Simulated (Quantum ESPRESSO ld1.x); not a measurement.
Results of a calculation; reference values are marked as such.
The fermium ion Fm48+, 52 electrons, occupied as [Kr] 4d10 4f6 (the NIST ground configuration). Level of theory: Dirac Kohn-Sham, PBEsol, spin-unpolarised, spherical densities, point nucleus; open shells are shared between the two j in proportion to 2j + 1 (ld1.x of Quantum ESPRESSO 7.5).

Normalised radial functions P(r) = r R(r) (large component), r in bohr:

| r | 4d3/2 | 4d5/2 |
|---|---|---|
| 0.0005704 | 0.0001 | 0.0000 |
| 0.0006483 | 0.0001 | 0.0000 |
| 0.0007368 | 0.0002 | 0.0000 |
| 0.0008374 | 0.0002 | 0.0000 |
| 0.0009518 | 0.0003 | 0.0000 |
| 0.001082 | 0.0003 | 0.0001 |
| 0.001229 | 0.0004 | 0.0001 |
| 0.001397 | 0.0006 | 0.0001 |
| 0.001588 | 0.0008 | 0.0002 |
| 0.001805 | 0.0010 | 0.0003 |
| 0.002068 | 0.0014 | 0.0004 |
| 0.00235 | 0.0018 | 0.0006 |
| 0.002671 | 0.0024 | 0.0009 |
| 0.003036 | 0.0032 | 0.0013 |
| 0.003451 | 0.0042 | 0.0018 |
| 0.003922 | 0.0056 | 0.0026 |
| 0.004457 | 0.0075 | 0.0037 |
| 0.005066 | 0.0101 | 0.0052 |
| 0.005758 | 0.0135 | 0.0074 |
| 0.006544 | 0.0182 | 0.0105 |
| 0.007438 | 0.0244 | 0.0147 |
| 0.008454 | 0.0328 | 0.0207 |
| 0.009608 | 0.0440 | 0.0289 |
| 0.01092 | 0.0588 | 0.0403 |
| 0.01241 | 0.0785 | 0.0557 |
| 0.01411 | 0.1044 | 0.0765 |
| 0.01603 | 0.1381 | 0.1043 |
| 0.01822 | 0.1816 | 0.1411 |
| 0.02071 | 0.2369 | 0.1889 |
| 0.02354 | 0.3063 | 0.2503 |
| 0.02675 | 0.3917 | 0.3274 |
| 0.03065 | 0.5014 | 0.4289 |
| 0.03483 | 0.6227 | 0.5435 |
| 0.03959 | 0.7592 | 0.6758 |
| 0.045 | 0.9060 | 0.8219 |
| 0.05114 | 1.0537 | 0.9742 |
| 0.05812 | 1.1883 | 1.1199 |
| 0.06606 | 1.2903 | 1.2409 |
| 0.07508 | 1.3360 | 1.3138 |
| 0.08534 | 1.2990 | 1.3119 |
| 0.09699 | 1.1550 | 1.2084 |
| 0.1102 | 0.8869 | 0.9825 |
| 0.1253 | 0.4922 | 0.6262 |
| 0.1424 | -0.0107 | 0.1515 |
| 0.1618 | -0.5791 | -0.4051 |
| 0.1839 | -1.1484 | -0.9827 |
| 0.2091 | -1.6409 | -1.5044 |
| 0.2376 | -1.9824 | -1.8915 |
| 0.27 | -2.1210 | -2.0838 |
| 0.3069 | -2.0438 | -2.0578 |
| 0.3488 | -1.7822 | -1.8348 |
| 0.3965 | -1.4040 | -1.4767 |
| 0.4542 | -0.9681 | -1.0416 |
| 0.5162 | -0.6044 | -0.6646 |
| 0.5867 | -0.3314 | -0.3728 |
| 0.6669 | -0.1571 | -0.1810 |
| 0.7579 | -0.0631 | -0.0747 |
| 0.8614 | -0.0211 | -0.0256 |
| 0.9791 | -0.0057 | -0.0071 |
| 1.113 | -0.0012 | -0.0016 |
| 1.265 | -0.0002 | -0.0003 |
| 1.437 | 0.0000 | 0.0000 |
| 1.634 | 0.0000 | 0.0000 |

4d3/2: eigenvalue -2957.2 eV, 1 radial node at r = 0.142 bohr, <r> = 0.287 bohr, 90 % of the charge inside 0.420 bohr. 4d5/2: eigenvalue -2878.2 eV, 1 radial node at r = 0.148 bohr, <r> = 0.295 bohr, 90 % of the charge inside 0.432 bohr.

Timing: the calculation behind this took 0.75 s of wall time on one thread (processor not recorded).
